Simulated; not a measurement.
The same path of ClH3O2Si + H2 (9 atoms, charge 0, multiplicity 1) was run twice with different band settings. Lost on the way: Si1–O2, H8–H9. Made: Si1–H8, O2–H9.

Level of theory: RKS PBE0-D4/6-31G*.

Relaxed end points:

```xyz
9
Properties=species:S:1:pos:R:3
Si -0.372 0.345 -0.237
O 0.054 -0.080 1.286
H -0.654 -0.111 1.941
H 0.884 0.554 -0.975
O -1.364 1.656 -0.181
H -2.053 1.710 -0.854
Cl -1.412 -1.164 -1.199
H 1.660 -2.899 2.161
H 1.348 -2.258 1.948
```

```xyz
9
Properties=species:S:1:pos:R:3
Si -0.141 -0.528 -0.276
O 0.796 -0.045 1.845
H 0.128 0.633 2.036
H 1.113 0.131 -0.688
O -1.267 0.452 0.482
H -2.013 0.668 -0.092
Cl -1.084 -0.890 -2.133
H -0.031 -1.899 0.266
H 0.590 -0.772 2.449
```

Common settings: movable images 7; climbing image yes; spring 5.0 eV/Å²; optimiser quadratic models (default); start path through a guess of the saddle point; iteration limit 60; end points relaxed.

| run | force threshold |
| --- | --- |
| 1 | 0.03 eV/Å |
| 2 | 0.2 eV/Å |

What does each run give, and how far can it be trusted?

Run 1: converged after 31 iterations, highest image 2.296 eV above the first end. Neighbouring images differ by up to 1.3 eV, so the band resolves the path poorly. A vibrational analysis at the climbing image gives one clearly imaginary mode, 1347i cm⁻¹: a first-order saddle point.
Run 2: converged after 24 iterations, highest image 2.346 eV above the first end. The threshold of 0.2 eV/Å is loose, so the images may lie well off the minimum-energy path. Neighbouring images differ by up to 1.6 eV, so the band resolves the path poorly. The order of the point at the top wasn't checked.
The orbitals stay closed-shell, which can raise the energy where a bond breaks towards radicals; this wasn't checked here.

Wall-clock times: PBE0-D4/6-31G* relaxation (2 runs, 9 atoms), 38 s to 1.7 min each; PBE0-D4/6-31G* vibrational analysis, 2.1 min; PBE0-D4/6-31G* path search (2 runs, 9 atoms), 9.8 to 13 min each. They ran on one thread of Arm Neoverse V1. Launch command: `dft run input.yaml --threads 1 --pin off --max-ram 2048MiB --backend cpu --events-out ev --progress --plain --runs-dir out`. This isn't a like-for-like benchmark. The hosts were shared with other jobs. The program was a development build.
